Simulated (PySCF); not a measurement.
Computed with PBE-D3(BJ)/def2-TZVP // TPSS-D3(BJ)/def2-SVP run with PySCF. Gas-phase values, no solvent. 

Reference species: [Cu(CO)(H)] (neutral, multiplicity 1).

| Property | Result |
|---|---|
| charge on the central atom (meta-Löwdin) | 0.39 e |
| HOMO–LUMO gap | 2.67 eV |
| HOMO | -6.07 eV |

After one change: the charge on the central atom (meta-Löwdin) increases by 0.02 e; the HOMO–LUMO gap goes up by 1.25 eV; the HOMO rises by 0.27 eV.

Question: Which change was made? The new species is one of these.
(A) [Cu(NH3)(CN)]
(B) [Cu(NH3)(CH3)]
(C) [Cu(C2H4)(CH3)]
(D) [Cu(CO)(CH3)]

Answer: A, [Cu(NH3)(CN)]
